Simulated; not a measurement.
Results of a calculation; reference values are marked as such.
Pa XXXIII, 59 electrons, occupied as [Kr] 4d10 4f13. Code: a radial shooting solver on a logarithmic mesh with Libxc functionals. Model: scalar-relativistic Kohn-Sham, exchange-only r2SCAN, spin-polarised, spherical densities, finite nucleus; open shells are filled with parallel spins first (spin-orbit coupling, left out, can overturn this in heavy ions); meta-GGA in the generalised Kohn-Sham scheme; Fermi nuclear charge, rms radius 5.6995 fm.

Radial electron density D(r) = 4 pi r^2 rho(r):

```
   r/bohr * D(r) (the largest magnitude, 177, reaches the edge; | marks zero)
 0.001198 |       *
 0.001362 |         *
 0.001547 |          *
 0.001759 |            *
 0.001999 |              *
  0.00229 |                 *
 0.002603 |                   *
 0.002958 |                      *
 0.003362 |                         *
 0.003821 |                            *
 0.004343 |                              *
 0.004936 |                                 *
 0.005656 |                                    *
 0.006428 |                                      *
 0.007306 |                                       *
 0.008303 |                                        *
 0.009437 |                                        *
  0.01073 |                                       *
  0.01219 |                                      *
  0.01397 |                                    *
  0.01587 |                                   *
  0.01804 |                                   *
   0.0205 |                                    *
   0.0233 |                                      *
  0.02649 |                                         *
   0.0301 |                                              *
  0.03449 |                                                  *
   0.0392 |                                                     *
  0.04455 |                                                      *
  0.05063 |                                                    *
  0.05755 |                                                *
  0.06541 |                                            *
  0.07434 |                                          *
  0.08517 |                                           *
   0.0968 |                                               *
     0.11 |                                                  *
    0.125 |                                                   *
   0.1421 |                                                *
   0.1615 |                                         *
   0.1836 |                                  *
   0.2103 |                              *
    0.239 |                               *
   0.2717 |                                  *
   0.3088 |                                   *
   0.3509 |                                *
   0.3989 |                         *
   0.4533 |                 *
   0.5194 |         *
   0.5903 |    *
   0.6709 | *
   0.7625 |*
   0.8667 *
    0.985 *
    1.119 *
    1.283 *
    1.458 *
```

D(r) has 4 maxima, at r = 0.00878, 0.0431, 0.121, 0.301 bohr, and minima at 0.0176, 0.0768, 0.219 bohr, inside which lie 1.84, 10.91, 30.51 electrons.

Time and hardware: the calculation behind this took 0.2 s of wall time on one thread (processor not recorded).
